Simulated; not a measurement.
**Telling isomers of CH5FGe2 apart by their spectra**

These gas-phase data were calculated for one isomer of CH5FGe2 at PBE0-D3(BJ)/def2-SVP (harmonic, unscaled wavenumbers; equilibrium rotational constants with average atomic masses):

| Item | Value |
| --- | --- |
| rotational constants | 5.042, 1.487, 1.208 GHz |
| all wavenumbers above 1500 cm⁻¹ | 3190, 3184, 3071, 2109, 2083 |
| dipole moment | 1.32 D (PBE0/def2-TZVPD) |

Candidates:

(1) `[CH3][GeH2][Ge][F]`, a singlet
(2) `[F][Ge][CH2][GeH3]`, a singlet

Q: Which structure fits?

A: Candidate (1). 2 modes lie between 1900 and 2250 cm⁻¹, one for each Ge–H bond, while (2) has 3.

The same quantities for all candidates:

```tsv
	rotational constants (GHz)	wavenumbers above 1500 cm⁻¹	dipole (D)	E above the lowest, PBE0-D3(BJ)/def2-SVP (kcal/mol)
(1)	5.042, 1.487, 1.208	3190, 3184, 3071, 2109, 2083	1.32	0.0
(2)	6.511, 1.166, 1.061	3164, 3078, 2186, 2152, 2125	2.23	3.5
```

Harmonic stretches to hydrogen usually lie a few per cent above observed fundamentals. Each candidate is one conformer. Programs: an electronic-structure code.

Cost: 6 timed runs behind this (inputs of 9 atoms) took 21 s to 4.2 min of wall time each (median 1.9 min), on 2 threads of Arm Neoverse N1. Launch command: `dft run input.yaml --threads 2 --pin off --max-ram 4350MiB --events-out events.jsonl --progress --plain --runs-dir runs`. The hosts were shared, so the times are rough. The program was a development build.
